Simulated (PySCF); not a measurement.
# A survey of ²⁹Si NMR shifts

[PySCF 2.14.0 with density-fitted response routines: geometry: GFN2-xTB; PBE0/pcSseg-1 with gauge-including orbitals; equivalent nuclei averaged; single conformer; isolated molecule; non-relativistic Hamiltonian]

Shieldings were converted by a linear fit to measured shifts: ²⁹Si (scatter 8.9 ppm rms, 25.8 ppm with the 6 outliers that the fit left out vs TMS, solution or neat liquid). Occasional misses reach two or three times the rms, and more in compound classes unlike the fitted ones.

(1) Give the ²⁹Si shifts of `O=C(O)[C@@H]1C[Si@@H](F)O[SiH2]1`, `O=CO[C@@H]1C[Si@@H](F)O[SiH2]1`, `C=C(O[Si@@H](F)[SiH3])C(=O)O`, `CC1=C(S[SiH3])C(=S)CC1=O`, `FC[SiH2]N[Si@H](F)C(F)(F)F`, `O=C(O)[C@]1(F)C[SiH2]O[SiH2]1`, `COC(=O)[Si@H]1C[SiH2][SiH2][SiH2]1`.

(2) Order these by ²⁹Si shift, lowest first.
A. F[SiH2]CC(F)=C(F)F
B. N#C[SiH2]OCC(=O)O
C. C#C/C(SC)=C(/C=O)S[SiH3]
D. Oc1ccc([Si@@H]2CCS2)s1

Answers

(1) 
```json
{"compound": "[O:1]=[C:2]([OH:3])[C@@H:4]1[CH2:5][Si@@H:6]([F:7])[O:8][SiH2:9]1", "environment": "Si6: silicon bonded to C, F, O, H, in a 5-membered ring", "δ (ppm)": "-8.5"}
{"compound": "[O:1]=[C:2]([OH:3])[C@@H:4]1[CH2:5][Si@@H:6]([F:7])[O:8][SiH2:9]1", "environment": "Si9: silicon bonded to C, O, 2 H, in a 5-membered ring", "δ (ppm)": "-16.2"}
{"compound": "[O:1]=[CH:2][O:3][C@@H:4]1[CH2:5][Si@@H:6]([F:7])[O:8][SiH2:9]1", "environment": "Si6: silicon bonded to C, F, O, H, in a 5-membered ring", "δ (ppm)": "-19.2"}
{"compound": "[O:1]=[CH:2][O:3][C@@H:4]1[CH2:5][Si@@H:6]([F:7])[O:8][SiH2:9]1", "environment": "Si9: silicon bonded to C, O, 2 H, in a 5-membered ring", "δ (ppm)": "-49.1"}
{"compound": "[CH2:1]=[C:2]([O:3][Si@@H:4]([F:5])[SiH3:6])[C:7](=[O:8])[OH:9]", "environment": "Si4: silicon bonded to F, O, Si, H", "δ (ppm)": "-14.6"}
{"compound": "[CH2:1]=[C:2]([O:3][Si@@H:4]([F:5])[SiH3:6])[C:7](=[O:8])[OH:9]", "environment": "Si6: silicon bonded to Si, 3 H", "δ (ppm)": "-102.9"}
{"compound": "CC1=C(S[SiH3])C(=S)CC1=O", "environment": "silicon bonded to S, 3 H", "δ (ppm)": "-58.8"}
{"compound": "[F:1][CH2:2][SiH2:3][NH:4][Si@H:5]([F:6])[C:7]([F:8])([F:9])[F:10]", "environment": "Si5: silicon bonded to C, F, N, H", "δ (ppm)": "-30.8"}
{"compound": "[F:1][CH2:2][SiH2:3][NH:4][Si@H:5]([F:6])[C:7]([F:8])([F:9])[F:10]", "environment": "Si3: silicon bonded to C, N, 2 H", "δ (ppm)": "-34.8"}
{"compound": "[O:1]=[C:2]([OH:3])[C@:4]1([F:5])[CH2:6][SiH2:7][O:8][SiH2:9]1", "environment": "Si7: silicon bonded to C, O, 2 H, in a 5-membered ring", "δ (ppm)": "-6.0"}
{"compound": "[O:1]=[C:2]([OH:3])[C@:4]1([F:5])[CH2:6][SiH2:7][O:8][SiH2:9]1", "environment": "Si9: silicon bonded to C, O, 2 H, in a 5-membered ring", "δ (ppm)": "-14.4"}
{"compound": "[CH3:1][O:2][C:3](=[O:4])[Si@H:5]1[CH2:6][SiH2:7][SiH2:8][SiH2:9]1", "environment": "Si5: silicon bonded to 2 C, Si, H, in a 5-membered ring", "δ (ppm)": "-43.2"}
{"compound": "[CH3:1][O:2][C:3](=[O:4])[Si@H:5]1[CH2:6][SiH2:7][SiH2:8][SiH2:9]1", "environment": "Si7: silicon bonded to C, Si, 2 H, in a 5-membered ring", "δ (ppm)": "-65.1"}
{"compound": "[CH3:1][O:2][C:3](=[O:4])[Si@H:5]1[CH2:6][SiH2:7][SiH2:8][SiH2:9]1", "environment": "Si9: silicon bonded to 2 Si, 2 H, in a 5-membered ring", "δ (ppm)": "-104.1"}
{"compound": "[CH3:1][O:2][C:3](=[O:4])[Si@H:5]1[CH2:6][SiH2:7][SiH2:8][SiH2:9]1", "environment": "Si8: silicon bonded to 2 Si, 2 H, in a 5-membered ring", "δ (ppm)": "-105.9"}
```

(2) C (-67.2 ppm, silicon bonded to S, 3 H), B (-54.2 ppm, silicon bonded to C, O, 2 H), D (-13.1 ppm, silicon bonded to 2 C, S, H, in a 4-membered ring), A (-4.5 ppm, silicon bonded to C, F, 2 H).

Timing: 11 timed runs behind this (PBE0/pcSseg-1 NMR shielding; inputs of 12 to 21 atoms) took 28 to 91 s of wall time each (median 51 s), on one thread of various Arm Neoverse processors. The hosts were shared with other jobs, which can slow a run.
